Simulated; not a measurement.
A set of 12 reactions (group exchange), with CCSD(T)/CBS values in kJ/mol:

```csv
reaction,ΔE
`F[CH](F)[GeH2][SiH3]` + `C=CC(C)=S` → `C=CC([SiH3])=S` + `[CH3][GeH2][CH](F)F`,13.8
`F[SiH2][CH](F)[SnH3]` + `C[CH2][AlH2]` → `C[CH]([AlH2])[SiH2]F` + `F[CH2][SnH3]`,-40.2
`C[B](C)[ZnH]` + `CC1BO1` → `CB1OC1C` + `C[BH][ZnH]`,-8.4
`N[SiH3]` + `CC1=NCO1` → `[SiH3]C1=NCO1` + CH₃NH₂,127.5
`OC[CH2][GaH2]` + `N=C(N)N` → `N=[C](N)[GaH2]` + `NCCO`,80.1
`C[Si](F)(Cl)[O][AlH2]` + `F[SiH2][GeH3]` → `F[SiH]([AlH2])[GeH3]` + `C[Si](O)(F)Cl`,168.8
`[SiH3]CC=S` + `C/C=C/CF` → `FC/C=C/[SiH3]` + `CCC=S`,8.3
`C=C[SiH2]N[SiH2]O` + GeH₄ → `O[SiH2][GeH3]` + `C=C[SiH2]N`,69.2
`[F][In]([F])[SiH3]` + `C/C(F)=C(/C)Cl` → `C/C(Cl)=C(\F)[SiH3]` + `[CH3][In]([F])[F]`,36.7
`[CH3][AlH][B](C)F` + `N=CO` → `CB(O)F` + `[CH3][AlH][CH]=N`,-189.6
`C=CCC(F)S` + `BC` → `CBC(F)S` + `C=CC`,-45.0
`BN([SiH3])[SiH2]F` + `B[SiH2]N` → `B[SiH](N)[SiH2]F` + `BN[SiH3]`,67.2
```

Computed with an electronic-structure code on PBE0-D4/def2-TZVP structures; ΔE is electronic, products minus reactants. CCSD(T)/CBS adds triple-zeta CCSD(T) − MP2 to the extrapolated MP2 energy (def2 sets, frozen cores). This one scheme is used for every species. Double bonds are as drawn, so ΔE can hold a change between cis and trans. Functionals use def2-TZVPP. B3LYP here is the variant with VWN-RPA as its local correlation; programs differ in this. def2 core potentials past Kr. For Ga, Ge, In, Sn outer-core shells are correlated without core-valence functions, which leaves a few kJ/mol of doubt a bond. Scalar relativity is left out up to krypton. One conformer a species, not always the lowest. Close contacts that the SMILES don't draw, and that count in the energies: F···Al 2.07 Å in `C[CH]([AlH2])[SiH2]F`; Ga···O 2.21 Å in `OC[CH2][GaH2]`; S···B 2.17 Å in `CBC(F)S`.

Task: Give the mean, mean absolute and largest difference (level minus CCSD(T)/CBS, kJ/mol) for: PBE-D4, r2SCAN-D4, PBE0-D4, ωB97M-V, PBE, r2SCAN, PBE0, B3LYP, HF/def2-TZVPP, MP2/def2-TZVPP, CCSD/def2-TZVPP, CCSD(T)/def2-TZVPP, SCS-MP2/def2-QZVPP, CCSD/CBS(def2). (Best estimate.)

Result: Computed: 
```tsv
level	mean	mean absolute	largest
PBE-D4	-3.9	13.4	28.6
r2SCAN-D4	0.7	7.3	14.1
PBE0-D4	-1.1	10.0	20.4
ωB97M-V	1.2	2.5	4.8
PBE	-4.6	14.4	-30.3
r2SCAN	0.5	7.6	-14.8
PBE0	-1.7	10.7	21.1
B3LYP	-0.5	6.2	-12.4
HF/def2-TZVPP	7.3	10.1	25.5
MP2/def2-TZVPP	1.6	5.2	9.9
CCSD/def2-TZVPP	1.3	2.3	4.3
CCSD(T)/def2-TZVPP	0.2	1.1	3.9
SCS-MP2/def2-QZVPP	1.8	4.5	13.2
CCSD/CBS(def2)	1.1	1.9	4.8
```

The largest T1 diagnostic in the set is 0.017, for `C=CC([SiH3])=S` (customary mark 0.02).

CCSD(T)/CBS is a level of theory with its own doubt, and the functionals carry their triple-zeta basis error, so these figures describe this set and don't rank the functionals.

Wall-clock times of runs on species here (5 to 15 atoms): PBE-D4/def2-TZVPP single point (48 runs), 0.65 to 8 s each on 2 to 4 threads, plus one NVIDIA H100 GPU for 3 of the runs; B97M-V/def2-TZVPP single point (33 runs), 2 to 21 s each on 2 to 4 threads; PBE0-D4/def2-TZVP relaxation (48 runs), 2.5 s to 4.5 min each on 2 to 4 threads, plus one NVIDIA H100 GPU for 5 of the runs; PBE0-D4/def2-TZVP vibrational analysis (33 runs), 15 s to 5.3 min each on 2 to 4 threads. They ran on various AMD EPYC, Arm Neoverse and Intel Xeon processors (where recorded). Some hosts and some GPUs were shared, and the program was a development build.
